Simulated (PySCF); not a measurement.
# How methods differ on the fine-structure interval of No⁸⁵⁺

No⁸⁵⁺ [Ne] 3s2 3p5 [3p1/2^2 3p3/2^3, M_J = 3/2] → No⁸⁵⁺ [Ne] 3s2 3p5 [3p1/2^1 3p3/2^4, M_J = 1/2], as a difference of total energies. All numbers are calculated (PySCF 2.14, the two-component X2C-1e Hamiltonian, in an even-tempered Gaussian basis (17 s from 37 bohr⁻², ratio 2.4; 15 p from 48 bohr⁻², ratio 2.4; 4 d from 170 bohr⁻², ratio 2.6; 4 f from 250 bohr⁻², ratio 2.6)). Correlated levels: 1s2 frozen; the 48 highest virtual spinors dropped. "Screened" scales the spin-orbit matrix elements by Boettger's factors to mimic the two-electron term; Breit and QED terms are absent.

```tsv
method	fine-structure interval (cm⁻¹)
GHF (screened spin-orbit)	14214000
GMP2 (screened spin-orbit)	14213000
GHF (bare spin-orbit)	14580000
```
